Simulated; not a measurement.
Steps of a relaxation of C$_{2}$H$_{9}$BSSi with RKS PBE-D4/def2-SVP.

```sh
$ dft run in.yaml --threads 4 --pin off --events-out ev --progress --plain --max-ram 10444MiB
```

```yaml
crystal:
  periodic: [false, false, false]
  atoms:
    - {symbol: B, position_ang: [-0.377300, 1.872000, 1.153800]}
    - {symbol: Si, position_ang: [-1.093200, 0.792000, -0.299600]}
    - {symbol: C, position_ang: [0.109500, -0.549600, -0.755800]}
    - {symbol: C, position_ang: [0.462400, -1.469600, 0.440500]}
    - {symbol: S, position_ang: [1.704300, 0.207000, -1.302900]}
    - {symbol: H, position_ang: [0.637200, 1.725100, 1.611100]}
    - {symbol: H, position_ang: [-1.055900, 2.815700, 1.544400]}
    - {symbol: H, position_ang: [-2.315400, 0.189500, 0.113300]}
    - {symbol: H, position_ang: [-1.332400, 1.648000, -1.440500]}
    - {symbol: H, position_ang: [-0.278100, -1.137400, -1.560800]}
    - {symbol: H, position_ang: [-0.577100, -1.939600, 0.797300]}
    - {symbol: H, position_ang: [0.857500, -0.915900, 1.310600]}
    - {symbol: H, position_ang: [1.031300, -2.270000, 0.131700]}
    - {symbol: H, position_ang: [2.214300, -0.996400, -1.714400]}
basis:
  gaussian: {orbitals: def2-SVP}
hamiltonian: {xc: pbe, dispersion: d4}
relax: {f_tol: 0.03, max_steps: 200}
```

Positions (Å) and forces (eV/Å) along the path, 10 of 27 steps:

```xyz
14
step=1 energy=-21587.1775 eV
B    -0.377    1.872    1.154   -2.201    1.301   -0.400
Si   -1.093    0.792   -0.300    1.038    0.138    0.096
C     0.110   -0.550   -0.756    1.709   -0.213    1.312
C     0.462   -1.470    0.441   -4.847    1.558    1.019
S     1.704    0.207   -1.303   -0.038    0.003   -0.481
H     0.637    1.725    1.611    2.349   -0.366    1.165
H    -1.056    2.816    1.544    0.135   -0.129    0.064
H    -2.315    0.190    0.113   -1.552   -0.744    0.437
H    -1.332    1.648   -1.440   -0.296    0.717   -0.980
H    -0.278   -1.137   -1.561   -0.508   -0.742   -1.115
H    -0.577   -1.940    0.797    1.707    0.581   -0.353
H     0.858   -0.916    1.311    0.304   -0.047   -0.092
H     1.031   -2.270    0.132    2.051   -2.288   -0.696
H     2.214   -0.996   -1.714    0.149    0.231    0.025
14
step=5 energy=-21587.8510 eV
B    -0.396    2.002    1.195    0.146   -0.050    0.137
Si   -1.066    0.821   -0.295    0.005    0.001   -0.008
C     0.126   -0.610   -0.772   -0.023    0.056   -0.041
C     0.406   -1.534    0.414    0.070   -0.018    0.010
S     1.645    0.193   -1.434   -0.003   -0.061    0.008
H     0.612    1.755    1.846   -0.165    0.017   -0.118
H    -1.025    2.997    1.511    0.009   -0.008   -0.034
H    -2.361    0.174    0.156    0.004    0.031    0.014
H    -1.392    1.648   -1.518    0.012   -0.038    0.011
H    -0.354   -1.174   -1.602   -0.007    0.000    0.027
H    -0.531   -1.995    0.790   -0.048   -0.017    0.011
H     0.882   -0.984    1.252   -0.003    0.004   -0.008
H     1.091   -2.363    0.131   -0.017    0.030   -0.009
H     2.348   -0.961   -1.644    0.021    0.053    0.000
14
step=12 energy=-21587.8529 eV rejected
B    -0.331    1.923    1.144    0.467    0.534   -0.126
Si   -1.170    0.786   -0.294   -0.180   -0.038    0.108
C     0.058   -0.611   -0.783    0.044   -0.009   -0.012
C     0.402   -1.530    0.390    0.004   -0.006   -0.005
S     1.518    0.345   -1.394    0.047   -0.062    0.022
H     0.406    1.408    1.982   -0.281    0.123   -0.083
H    -0.449    3.164    1.161   -0.033   -0.626    0.104
H    -2.428    0.151    0.267   -0.002   -0.026   -0.042
H    -1.566    1.536   -1.540    0.010    0.009    0.017
H    -0.359   -1.200   -1.629    0.008    0.021    0.020
H    -0.503   -2.062    0.751    0.005    0.005   -0.005
H     0.832   -0.961    1.239   -0.007   -0.011   -0.005
H     1.145   -2.302    0.091   -0.015    0.016    0.005
H     2.433   -0.676   -1.357   -0.066    0.070    0.005
14
step=14 energy=-21587.8823 eV
B    -0.272    1.930    1.092    0.022    0.120    0.014
Si   -1.186    0.778   -0.289   -0.031    0.008    0.034
C     0.051   -0.609   -0.780   -0.020   -0.021   -0.034
C     0.390   -1.538    0.386    0.001    0.003    0.007
S     1.507    0.373   -1.356    0.015   -0.028    0.004
H     0.438    1.414    1.937   -0.032    0.012   -0.013
H    -0.434    3.141    1.160    0.044   -0.143   -0.024
H    -2.435    0.146    0.292    0.012   -0.001   -0.009
H    -1.595    1.518   -1.539   -0.008   -0.008    0.008
H    -0.346   -1.191   -1.640    0.020    0.006    0.015
H    -0.515   -2.084    0.730    0.018    0.009   -0.016
H     0.803   -0.975    1.249   -0.010   -0.014   -0.012
H     1.144   -2.299    0.088   -0.013    0.010    0.010
H     2.436   -0.633   -1.302   -0.019    0.048    0.016
14
step=15 energy=-21587.8959 eV
B    -0.233    1.917    1.058    0.019    0.179   -0.049
Si   -1.218    0.764   -0.281   -0.024    0.051    0.065
C     0.037   -0.608   -0.778   -0.030   -0.031   -0.060
C     0.378   -1.545    0.379    0.010   -0.009    0.017
S     1.480    0.420   -1.315    0.026   -0.058    0.025
H     0.439    1.382    1.920   -0.019    0.003    0.013
H    -0.311    3.142    1.083    0.042   -0.239   -0.034
H    -2.453    0.127    0.321    0.018   -0.003   -0.012
H    -1.646    1.491   -1.531   -0.009   -0.013    0.011
H    -0.333   -1.185   -1.654    0.035    0.018    0.034
H    -0.522   -2.112    0.705    0.040    0.024   -0.028
H     0.769   -0.986    1.255   -0.019   -0.026   -0.027
H     1.150   -2.288    0.079   -0.024    0.016    0.020
H     2.448   -0.548   -1.212   -0.063    0.089    0.026
14
step=19 energy=-21588.2177 eV
B     0.048    1.787    0.794    0.231    0.062   -0.368
Si   -1.360    0.715   -0.219    0.008    0.180    0.165
C    -0.047   -0.591   -0.771   -0.018   -0.213   -0.205
C     0.321   -1.581    0.333    0.052   -0.036    0.007
S     1.300    0.673   -1.047   -0.058    0.015    0.446
H     0.515    1.267    1.799    0.024    0.015   -0.108
H     0.246    2.990    0.631   -0.016   -0.313   -0.002
H    -2.524    0.054    0.484    0.025    0.005    0.000
H    -1.888    1.373   -1.471   -0.039   -0.027    0.010
H    -0.250   -1.116   -1.731    0.089    0.072    0.090
H    -0.539   -2.250    0.552    0.047    0.046   -0.042
H     0.592   -1.056    1.274   -0.051   -0.051   -0.044
H     1.181   -2.225    0.037   -0.053    0.031    0.026
H     2.394   -0.069   -0.637   -0.243    0.213    0.024
14
step=20 energy=-21588.3282 eV
B     0.081    1.781    0.738    0.581   -0.367   -0.554
Si   -1.381    0.712   -0.201   -0.048    0.175    0.169
C    -0.062   -0.589   -0.768    0.068   -0.155   -0.129
C     0.306   -1.597    0.319    0.021   -0.037    0.009
S     1.263    0.718   -0.965   -0.073    0.038    0.293
H     0.614    1.247    1.702   -0.178    0.094    0.050
H     0.319    2.959    0.541   -0.121    0.022    0.081
H    -2.526    0.047    0.527    0.014    0.000    0.009
H    -1.942    1.345   -1.453   -0.029   -0.022    0.021
H    -0.218   -1.090   -1.750    0.047    0.072    0.094
H    -0.546   -2.287    0.501    0.042    0.035   -0.034
H     0.539   -1.089    1.279   -0.048   -0.050   -0.046
H     1.185   -2.216    0.030   -0.045    0.023    0.021
H     2.357    0.030   -0.473   -0.231    0.173    0.015
14
step=21 energy=-21588.4646 eV
B     0.210    1.718    0.607    0.023    0.292    0.246
Si   -1.392    0.717   -0.183    0.068    0.225    0.064
C    -0.072   -0.588   -0.765    0.120   -0.254   -0.203
C     0.297   -1.607    0.310    0.042   -0.013   -0.010
S     1.224    0.762   -0.899   -0.032   -0.146    0.162
H     0.614    1.244    1.677   -0.100    0.069   -0.268
H     0.342    2.940    0.497    0.032   -0.309   -0.033
H    -2.520    0.050    0.568    0.037    0.022    0.049
H    -1.980    1.327   -1.435   -0.054   -0.046    0.014
H    -0.195   -1.068   -1.761    0.051    0.039    0.056
H    -0.549   -2.310    0.467    0.020    0.021   -0.037
H     0.505   -1.113    1.282   -0.048   -0.037   -0.030
H     1.187   -2.212    0.026   -0.032    0.003    0.014
H     2.317    0.109   -0.362   -0.127    0.135   -0.024
14
step=22 energy=-21588.4898 eV
B     0.228    1.759    0.579   -0.131    0.010    0.028
Si   -1.372    0.724   -0.168   -0.160    0.187    0.000
C    -0.063   -0.600   -0.776    0.139   -0.042    0.042
C     0.279   -1.644    0.284    0.008    0.015    0.017
S     1.216    0.773   -0.860    0.271   -0.256    0.005
H     0.611    1.300    1.649   -0.049    0.024   -0.024
H     0.387    2.960    0.425   -0.028   -0.032    0.006
H    -2.458    0.080    0.666    0.052   -0.007   -0.005
H    -2.041    1.271   -1.413   -0.003   -0.027    0.070
H    -0.158   -1.055   -1.786   -0.006    0.075    0.068
H    -0.566   -2.361    0.381    0.056    0.051   -0.032
H     0.431   -1.176    1.281   -0.017   -0.055   -0.075
H     1.188   -2.230    0.024   -0.030    0.014    0.023
H     2.304    0.170   -0.259   -0.102    0.042   -0.122
14
step=27 energy=-21588.5072 eV
B     0.222    1.806    0.546    0.002    0.017    0.021
Si   -1.363    0.739   -0.161   -0.010   -0.002    0.003
C    -0.037   -0.583   -0.769   -0.014   -0.007    0.002
C     0.265   -1.668    0.258    0.003   -0.005   -0.007
S     1.276    0.747   -0.821    0.027    0.007   -0.016
H     0.561    1.405    1.653    0.001   -0.007   -0.008
H     0.391    2.996    0.340   -0.004   -0.001   -0.008
H    -2.363    0.068    0.751   -0.001    0.000    0.000
H    -2.128    1.222   -1.371    0.003    0.000    0.005
H    -0.134   -1.004   -1.790    0.002   -0.002   -0.007
H    -0.584   -2.382    0.288   -0.004   -0.004    0.005
H     0.381   -1.249    1.278   -0.004    0.005    0.004
H     1.179   -2.250    0.010    0.005    0.000   -0.002
H     2.320    0.122   -0.183   -0.005    0.000    0.009
```

Hardware: 4 threads of an Arm Neoverse V2 on a shared host. Wall time 41 s, peak host memory 0.18 GiB.
